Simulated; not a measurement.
Reaction (ligand exchange at the In–O bond): `C[N](C)[In]([OH])[Cl]` + HCl → `C[N](C)[In]([Cl])[Cl]` + H₂O

Calculated with an electronic-structure code (gas phase, PBE0-D4/def2-TZVP geometries, no zero-point term in ΔE). CCSD(T)/CBS is the MP2 limit (def2-TZVPP, def2-QZVPP) plus CCSD(T) − MP2 in def2-TZVPP, frozen cores. This one scheme is used for every species. DFT in def2-TZVPP. B3LYP here is the variant with VWN-RPA as its local correlation; programs differ in this. Elements past krypton have def2 core potentials. For In outer-core shells are correlated without core-valence functions, which leaves a few kJ/mol of doubt a bond. Each species was taken in one conformer, which may not be the lowest.

`C[N](C)[In]([OH])[Cl]`:

Cartesian coordinates in Å:
```
C -0.124 -1.516 0.468
N 0.026 -0.269 -0.238
C 0.214 -0.418 -1.658
In -0.035 1.495 0.668
O -0.295 1.665 2.615
Cl 0.211 3.442 -0.579
H 0.761 -2.158 0.342
H -0.263 -1.353 1.539
H -0.993 -2.084 0.102
H 0.322 0.553 -2.145
H -0.639 -0.933 -2.125
H 1.115 -1.008 -1.884
H -0.300 2.584 2.894
```

HCl:

```xyz
2

Cl    0.366    0.490   -0.186
H    -0.366   -0.490    0.186
```

`C[N](C)[In]([Cl])[Cl]`:

```xyz
12

C     1.340   -0.353   -0.502
N     0.027   -0.052    0.010
C    -0.524   -1.075    0.862
In   -0.933    1.632   -0.412
Cl    0.036    3.216   -1.783
Cl   -3.034    2.028    0.460
H     1.334   -1.277   -1.099
H     2.065   -0.494    0.313
H     1.710    0.452   -1.140
H     0.113   -1.249    1.742
H    -0.616   -2.032    0.329
H    -1.517   -0.797    1.221
```

H₂O:

Z-matrix (Å, degrees):
```
O
H 1 0.960
H 1 0.960 2 105.1
```

```csv
level,ΔE (kcal/mol),difference from CCSD(T)/CBS
PBE-D4,-20.6,0.9
r2SCAN-D4,-21.4,0.1
PBE0-D4,-22.6,-1.1
B3LYP-D4,-21.4,0.1
ωB97X-V,-21.2,0.3
ωB97M-V,-21.7,-0.2
B2PLYP,-20.8,0.7
PBE,-20.2,1.3
r2SCAN,-21.3,0.2
PBE0,-22.3,-0.8
B3LYP,-20.8,0.7
HF/def2-TZVPP,-24.9,-3.4
MP2/def2-TZVPP,-21.4,0.1
SCS-MP2/def2-TZVPP,-20.8,0.7
CCSD/def2-TZVPP,-21.3,0.2
CCSD(T)/def2-TZVPP,-20.9,0.6
HF/def2-QZVPP,-24.8,-3.3
MP2/def2-QZVPP,-21.7,-0.2
SCS-MP2/def2-QZVPP,-21.1,0.4
HF/CBS(def2),-24.8,-3.3
MP2/CBS(def2),-22.0,-0.5
CCSD/CBS(def2),-21.9,-0.4
CCSD(T)/CBS,-21.5,0
```

Largest T1 diagnostic among the species: 0.015.

In def2-TZVPP, CCSD(T) changes the Hartree–Fock value by +4.0 kcal/mol (the triples alone add +0.4 kcal/mol) and MP2 changes it by +3.5 kcal/mol. From PBE to PBE0 (25 % exact exchange), in def2-TZVPP and without D4, ΔE moves by −2.1 kcal/mol.

CCSD(T)/CBS has its own doubt, a few kJ/mol and more with outer-core shells, so smaller differences from it don't rank the levels.

Wall-clock times of runs on species here (2 to 13 atoms): B97M-V/def2-TZVPP single point (3 runs), 0.55 to 4.2 s each on 2 threads, plus one NVIDIA H100 GPU for one of the runs; PBE-D4/def2-TZVPP single point (4 runs), 0.25 to 3.1 s each on 2 threads, plus one NVIDIA H100 GPU for 2 of the runs; wB97X-V/def2-TZVPP single point (4 runs), 0.5 to 3.5 s each on 2 threads, plus one NVIDIA H100 GPU for 2 of the runs; PBE0-D4/def2-TZVP relaxation (4 runs), 0.65 to 33 s each on 2 threads, plus one NVIDIA H100 GPU for 2 of the runs. The processor was AMD EPYC 7R13 (where recorded). Some hosts and some GPUs were shared, so the times are rough. The program was a development build.
